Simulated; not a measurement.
Task: Charge is removed step by step from the 5s down level of Sm, starting from [Kr] 4d10 4f6 5s(up 1, down 1) 5p6 6s2. Method: scalar-relativistic Kohn-Sham, PBE, spin-polarised, spherical densities, point nucleus; open shells are filled with parallel spins first (spin-orbit coupling, left out, can overturn this in heavy ions); computed with a radial shooting solver on a logarithmic mesh with Libxc functionals. At the starting occupation the eigenvalue is -41.457 eV. Estimate the energy to remove one whole electron from this level, the eigenvalue at the end, and how far E(n) bends from a straight line.

Result: Delta-SCF 46.660 eV; final eigenvalue -52.195 eV; the deviation from the straight line is -1.346 eV at 0.5 electron removed, the largest on the grid computed. Slater's transition state (half an electron removed) gives 46.621 eV. Integrating minus the eigenvalue over the occupation (Janak's theorem) gives 46.689 eV. In this scalar-relativistic scheme the density is built from large components alone, so the theorem holds only approximately. The mean slope of the eigenvalue, de/dn, is 10.7 eV per electron.

Cost: 11 timed runs behind this took 0.25 to 0.27 s of wall time each (median 0.26 s), on one thread (processor not recorded).
